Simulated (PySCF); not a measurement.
Constitutional and geometric isomers with formula C2H5NSi. Gas-phase values, no solvent. One relaxed conformer stands for each flexible species; it need not be the lowest. Strings in code marks are SMILES.

The HOMO–LUMO gap from two functionals at the same geometries (B3LYP-D3(BJ)/def2-TZVP), both in PySCF: PBE-D3(BJ)/def2-TZVP and M06-2X/def2-TZVP. 

| species | PBE-D3(BJ)/def2-TZVP (eV) | M06-2X/def2-TZVP (eV) |
|---|---|---|
| `C#CN[SiH3]` | 4.54 | 8.53 |
| `C(C#N)[SiH3]` | 6.84 | 10.85 |
| `C(N=C)=[SiH2]` (C–N–C–Si torsion 180°) | 2.73 | 6.03 |
| `C=CN=[SiH2]` (C–C–N–Si torsion 55°) | 2.35 | 6.08 |
| `C1=[SiH]CN1` | 2.46 | 5.86 |
| `CN=C=[SiH2]` | 2.96 | 6.66 |

Over these rows, drawn at random from the members with no instability flagged (it was tested for open shells, ions and some series alone), PBE minus M06-2X: mean -3.69 eV, from -4.02 eV to -3.30 eV.
